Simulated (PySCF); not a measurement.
C$_{6}$H$_{16}$NSi, charge +1, singlet, geometry from GFN2-xTB (a state made from the parent by changing its charge); CCSD(T)/STO-3G (PySCF).

Input for PySCF:
```python
from pyscf import gto, scf, cc

mol = gto.Mole()
mol.atom = '''
    C     1.85016036    0.15275445   -1.53830907
    C     1.18570532   -0.66137426   -0.43372708
    C     2.17912250   -1.01257269    0.66435086
    N     0.00239877    0.07577336    0.07168549
    Si    0.07996878    1.20466011    1.30283793
    C    -1.25109522   -0.29151950   -0.62876994
    C    -1.90047098   -1.46938359    0.08974404
    C    -2.22240120    0.87240290   -0.75807994
    H     1.14475133    0.39315141   -2.32937202
    H     2.66688671   -0.41529485   -1.97393857
    H     2.25047107    1.08112412   -1.13669582
    H     0.80402941   -1.59490161   -0.85620360
    H     1.67101491   -1.43339755    1.52932948
    H     2.87244641   -1.76064114    0.28815019
    H     2.76665916   -0.14945785    0.96814951
    H    -1.10762842    1.94874958    1.66226122
    H     1.33828527    1.41594549    1.98548576
    H    -0.95651973   -0.60103741   -1.63566481
    H    -1.21569363   -2.30920528    0.17205928
    H    -2.21202995   -1.17696478    1.09009438
    H    -2.77587919   -1.79950592   -0.46169301
    H    -2.72451172    1.08418402    0.18309408
    H    -2.98948585    0.61312260   -1.48352182
    H    -1.71527500    1.76663014   -1.11431718
'''
mol.basis = 'sto-3g'
mol.charge = 1
mol.verbose = 4
mol.build()

mf = scf.RHF(mol)
mf.kernel()

mycc = cc.CCSD(mf, frozen=12)
mycc.kernel()
et = mycc.ccsd_t()
print('E(CCSD(T)) = %.10f' % (mycc.e_tot + et))
```

It wrote (shortened):

```
PySCF version 2.14.0

[INPUT] verbose = 4
[INPUT] num. atoms = 24
[INPUT] num. electrons = 72
[INPUT] charge = 1
[INPUT] spin (= nelec alpha-beta = 2S) = 0
[INPUT] symmetry False subgroup None
[INPUT] Mole.unit = angstrom
[INPUT] Symbol           X                Y                Z      unit          X                Y                Z       unit  Magmom
[INPUT]  1 C      1.850160360000   0.152754450000  -1.538309070000 AA    3.496296366927   0.288664074809  -2.906982837234 Bohr   0.0
[INPUT]  2 C      1.185705320000  -0.661374260000  -0.433727080000 AA    2.240658319240  -1.249816217237  -0.819625394007 Bohr   0.0
[INPUT]  3 C      2.179122500000  -1.012572690000   0.664350860000 AA    4.117944716878  -1.913485065314   1.255441176019 Bohr   0.0
[INPUT]  4 N      0.002398770000   0.075773360000   0.071685490000 AA    0.004533018336   0.143190897938   0.135465943205 Bohr   0.0
[INPUT]  5 Si     0.079968780000   1.204660110000   1.302837930000 AA    0.151119092716   2.276477681088   2.462006872395 Bohr   0.0
[INPUT]  6 C     -1.251095220000  -0.291519500000  -0.628769940000 AA   -2.364227321552  -0.550892014970  -1.188202981959 Bohr   0.0
[INPUT]  7 C     -1.900470980000  -1.469383590000   0.089744040000 AA   -3.591369659884  -2.776732557030   0.169591656912 Bohr   0.0
[INPUT]  8 C     -2.222401200000   0.872402900000  -0.758079940000 AA   -4.199729606905   1.648602551276  -1.432563467127 Bohr   0.0
[INPUT]  9 H      1.144751330000   0.393151410000  -2.329372020000 AA    2.163266494432   0.742948490387  -4.401875160025 Bohr   0.0
[INPUT] 10 H      2.666886710000  -0.415294850000  -1.973938570000 AA    5.039685487142  -0.784793527442  -3.730203284016 Bohr   0.0
[INPUT] 11 H      2.250471070000   1.081124120000  -1.136695820000 AA    4.252773973557   2.043028493461  -2.148043786738 Bohr   0.0
[INPUT] 12 H      0.804029410000  -1.594901610000  -0.856203600000 AA    1.519395380996  -3.013927238528  -1.617990310867 Bohr   0.0
[INPUT] 13 H      1.671014910000  -1.433397550000   1.529329480000 AA    3.157760529965  -2.708728797123   2.890013871424 Bohr   0.0
[INPUT] 14 H      2.872446410000  -1.760641140000   0.288150190000 AA    5.428137022390  -3.327129558242   0.544524941841 Bohr   0.0
[INPUT] 15 H      2.766659160000  -0.149457850000   0.968149510000 AA    5.228228092419  -0.282434403666   1.829537421532 Bohr   0.0
[INPUT] 16 H     -1.107628420000   1.948749580000   1.662261220000 AA   -2.093114361585   3.682602991561   3.141218453285 Bohr   0.0
[INPUT] 17 H      1.338285270000   1.415945490000   1.985485760000 AA    2.528992636840   2.675749183413   3.752024310624 Bohr   0.0
[INPUT] 18 H     -0.956519730000  -0.601037410000  -1.635664810000 AA   -1.807560322443  -1.135796095518  -3.090958522489 Bohr   0.0
[INPUT] 19 H     -1.215693630000  -2.309205280000   0.172059280000 AA   -2.297328012078  -4.363765544600   0.325144916390 Bohr   0.0
[INPUT] 20 H     -2.212029950000  -1.176964780000   1.090094380000 AA   -4.180130784835  -2.224141092459   2.059979828128 Bohr   0.0
[INPUT] 21 H     -2.775879190000  -1.799505920000  -0.461693010000 AA   -5.245651423980  -3.400573348333  -0.872473342526 Bohr   0.0
[INPUT] 22 H     -2.724511720000   1.084184020000   0.183094080000 AA   -5.148580973968   2.048810866430   0.345997666229 Bohr   0.0
[INPUT] 23 H     -2.989485850000   0.613122600000  -1.483521820000 AA   -5.649309509763   1.158633794781  -2.803449939616 Bohr   0.0
[INPUT] 24 H     -1.715275000000   1.766630140000  -1.114317180000 AA   -3.241399978313   3.338447128002  -2.105754286098 Bohr   0.0

nuclear repulsion = 493.775538920993
number of shells = 42
number of NR pGTOs = 180
number of NR cGTOs = 60
basis = sto-3g
ecp = {}

******** <class 'pyscf.scf.hf.RHF'> ********
method = RHF
initial guess = minao
damping factor = 0
level_shift factor = 0
DIIS = <class 'pyscf.scf.diis.CDIIS'>
diis_start_cycle = 1
diis_space = 8
diis_damp = 0
SCF conv_tol = 1e-09
SCF conv_tol_grad = None
SCF max_cycles = 50
direct_scf = True
direct_scf_tol = 1e-13
Set gradient conv threshold to 3.16228e-05
Initial guess from minao.
init E= -574.334244571276
  HOMO = -0.233619451311936  LUMO = 0.0704672564387303  gap/eV = 8.27462
cycle= 1 E= -572.911224800561  delta_E= 1.42  |g|= 0.361  |ddm|= 5.62
  HOMO = -0.496936798756061  LUMO = -0.0557802010369005  gap/eV = 12.00448
cycle= 2 E= -572.964271082114  delta_E= -0.053  |g|= 0.129  |ddm|= 0.71
  HOMO = -0.520548357539345  LUMO = -0.0384127692215694  gap/eV = 13.11958
cycle= 3 E= -572.969051440399  delta_E= -0.00478  |g|= 0.0482  |ddm|= 0.21
  HOMO = -0.50290691209483  LUMO = -0.0284299084770229  gap/eV = 12.91118
cycle= 4 E= -572.969915989174  delta_E= -0.000865  |g|= 0.00861  |ddm|= 0.0862
  HOMO = -0.506167884617139  LUMO = -0.0299918634436059  gap/eV = 12.95741
cycle= 5 E= -572.969941459664  delta_E= -2.55e-05  |g|= 0.0013  |ddm|= 0.0125
  HOMO = -0.506174455192937  LUMO = -0.0302203634890462  gap/eV = 12.95137
cycle= 6 E= -572.969942637517  delta_E= -1.18e-06  |g|= 0.000513  |ddm|= 0.00284
  HOMO = -0.506076790813653  LUMO = -0.0300153202736205  gap/eV = 12.95429
cycle= 7 E= -572.96994284238  delta_E= -2.05e-07  |g|= 0.000163  |ddm|= 0.00137
  HOMO = -0.506070295161036  LUMO = -0.0299855832172746  gap/eV = 12.95492
cycle= 8 E= -572.969942867676  delta_E= -2.53e-08  |g|= 4.3e-05  |ddm|= 0.000569
  HOMO = -0.506069271318007  LUMO = -0.0299863009834791  gap/eV = 12.95488
cycle= 9 E= -572.96994286974  delta_E= -2.06e-09  |g|= 8.5e-06  |ddm|= 0.000184
  HOMO = -0.506069280663395  LUMO = -0.0299856558555807  gap/eV = 12.95490
cycle= 10 E= -572.969942869817  delta_E= -7.64e-11  |g|= 1.3e-06  |ddm|= 3.6e-05
  HOMO = -0.506069340959923  LUMO = -0.0299859224304876  gap/eV = 12.95489
Extra cycle  E= -572.969942869814  delta_E= 2.96e-12  |g|= 4.67e-07  |ddm|= 2.54e-06
converged SCF energy = -572.969942869814

******** <class 'pyscf.cc.ccsd.CCSD'> ********
CC2 = 0
CCSD nocc = 24, nmo = 48
frozen orbitals 12
max_cycle = 50
direct = 0
conv_tol = 1e-07
conv_tol_normt = 1e-05
diis_space = 6
diis_start_cycle = 0
diis_start_energy_diff = 1e+09
Init t2, MP2 energy = -573.389147366005  E_corr(MP2) -0.419204496191509
Init E_corr(CCSD) = -0.419204496191618
cycle = 1  E_corr(CCSD) = -0.495274119633095  dE = -0.0760696234  norm(t1,t2) = 0.107776
cycle = 2  E_corr(CCSD) = -0.525808454055504  dE = -0.0305343344  norm(t1,t2) = 0.041912
cycle = 3  E_corr(CCSD) = -0.53835287805465  dE = -0.012544424  norm(t1,t2) = 0.0252075
cycle = 4  E_corr(CCSD) = -0.545818296984572  dE = -0.00746541893  norm(t1,t2) = 0.0117185
cycle = 5  E_corr(CCSD) = -0.544132592183805  dE = 0.0016857048  norm(t1,t2) = 0.00395083
cycle = 6  E_corr(CCSD) = -0.544053172553099  dE = 7.94196307e-05  norm(t1,t2) = 0.000535167
cycle = 7  E_corr(CCSD) = -0.544007693730849  dE = 4.54788223e-05  norm(t1,t2) = 0.000212578
cycle = 8  E_corr(CCSD) = -0.543996653857239  dE = 1.10398736e-05  norm(t1,t2) = 5.10278e-05
cycle = 9  E_corr(CCSD) = -0.543995809301602  dE = 8.44555637e-07  norm(t1,t2) = 1.36639e-05
cycle = 10  E_corr(CCSD) = -0.543995291251087  dE = 5.18050515e-07  norm(t1,t2) = 4.46832e-06
cycle = 11  E_corr(CCSD) = -0.543995373535727  dE = -8.22846401e-08  norm(t1,t2) = 1.40983e-06
CCSD converged
E(CCSD) = -573.5139382433493  E_corr = -0.5439953735357269
CCSD(T) correction = -0.0086165236197535
E(CCSD(T)) = -573.5225547670
```
